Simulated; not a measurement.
Computed with an electronic-structure code on PBE0-D4/def2-TZVP structures; ΔE is electronic, products minus reactants. CBS: MP2 limit from def2 TZ/QZ plus the TZ coupled-cluster correction, frozen cores. This one scheme is used for every species. DFT in def2-TZVPP. B3LYP here is the variant with VWN-RPA as its local correlation; programs differ in this. HSE06 is defined as in plane-wave codes. One conformer a species, not always the lowest.

`F[SiH2]O[SiH2]F` + `C=C` → `C=C[SiH2]O[SiH2]F` + H–F  (formal exchange of groups at the Si–F bond)

```csv
level,ΔE (kJ/mol),difference from CCSD(T)/CBS
LDA (SPW92),134.5,-10.2
PBE-D4,133.7,-11.0
revPBE-D4,128.6,-16.1
BLYP-D4,144.7,0.0
B97M-V,151.7,7.0
PBE0-D4,136.5,-8.2
B3LYP-D4,147.6,2.9
r2SCANh-D4,147.6,2.9
r2SCAN0-D4,147.5,2.8
HSE06-D4,136.3,-8.4
BHLYP-D4,153.9,9.2
CAM-B3LYP-D4,153.8,9.1
B2PLYP,154.7,10.0
PBE-QIDH,144.1,-0.6
PBE,140.3,-4.4
BLYP,157.6,12.9
r2SCAN,149.9,5.2
PBE0,142.4,-2.3
B3LYP,157.9,13.2
r2SCANh,149.9,5.2
r2SCAN0,149.9,5.2
HSE06,142.0,-2.7
BHLYP,162.7,18.0
CAM-B3LYP,160.1,15.4
LC-ωPBE,147.5,2.8
RPA@PBE/def2-TZVPP,145.5,0.8
HF/def2-SVP,157.9,13.2
MP2/def2-SVP,142.6,-2.1
CCSD/def2-SVP,145.3,0.6
CCSD(T)/def2-SVP,142.4,-2.3
HF/def2-TZVPP,172.1,27.4
MP2/def2-TZVPP,144.4,-0.3
SCS-MP2/def2-TZVPP,150.7,6.0
CCSD/def2-TZVPP,149.5,4.8
CCSD(T)/def2-TZVPP,145.5,0.8
HF/def2-QZVPP,174.3,29.6
MP2/def2-QZVPP,144.7,0.0
SCS-MP2/def2-QZVPP,151.0,6.3
MP2/CBS(def2),143.6,-1.1
CCSD/CBS(def2),148.7,4.0
CCSD(T)/CBS,144.7,0
```

Largest T1 diagnostic among the species: 0.012.

Leaving LDA and LC-ωPBE aside and taking each functional with its dispersion term where it has one, the values spread over 26.1 kJ/mol, from revPBE-D4 to B2PLYP. LDA lies −5.8 kJ/mol from PBE without D4. From BLYP to BHLYP (50 % exact exchange), in def2-TZVPP and without D4, ΔE moves by +5.0 kJ/mol. In def2-TZVPP, CCSD(T) changes the Hartree–Fock value by −26.6 kJ/mol (the triples alone add −4.0 kJ/mol) and MP2 changes it by −27.7 kJ/mol.

CCSD(T)/CBS has its own doubt, a few kJ/mol and more with outer-core shells, so smaller differences from it don't rank the levels.

Wall times of runs on species here (2 to 13 atoms): BLYP-D4/def2-TZVPP single point (4 runs), 0.15 to 2.6 s each on 2 to 4 threads, plus one NVIDIA H100 GPU for one of the runs; BHLYP-D4/def2-TZVPP single point (4 runs), 0.2 to 4.2 s each on 2 to 4 threads, plus one NVIDIA H100 GPU for one of the runs; B97M-V/def2-TZVPP single point (4 runs), 0.45 to 12 s each on 2 to 4 threads, plus one NVIDIA H100 GPU for one of the runs; PBE0-D4/def2-TZVP vibrational analysis (4 runs), 1.2 s to 2.6 min each on 2 to 4 threads, plus one NVIDIA H100 GPU for one of the runs. The processor was AMD EPYC 7R13 (where recorded). Some hosts and some GPUs were shared, and the program was a development build.
